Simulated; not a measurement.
C₂H₇FOSi, SMILES `FCCO[SiH3]`. Charge 0, multiplicity 1.

Cartesian coordinates in Å:
```
F 1.157 -0.295 -2.143
C 1.034 0.828 -1.350
C -0.067 0.648 -0.345
O 0.315 -0.297 0.624
Si -0.762 -1.177 1.501
H 1.990 0.989 -0.842
H 0.813 1.681 -1.998
H -0.979 0.334 -0.871
H -0.266 1.620 0.126
H 0.032 -2.157 2.276
H -1.542 -0.306 2.424
H -1.723 -1.867 0.597
```

Task: Give the diagnostics of a CCSD(T)/def2-TZVPP run (frozen core). (Best estimate.)

Result: The calculation gave: T1 = 0.0110, largest single amplitude 0.011, largest double 0.011, (T) share of the correlation energy 3.3 %, 9 CCSD cycles. The RHF solution is stable towards an unrestricted one. T1 lies under the customary mark of 0.02 for closed shells.
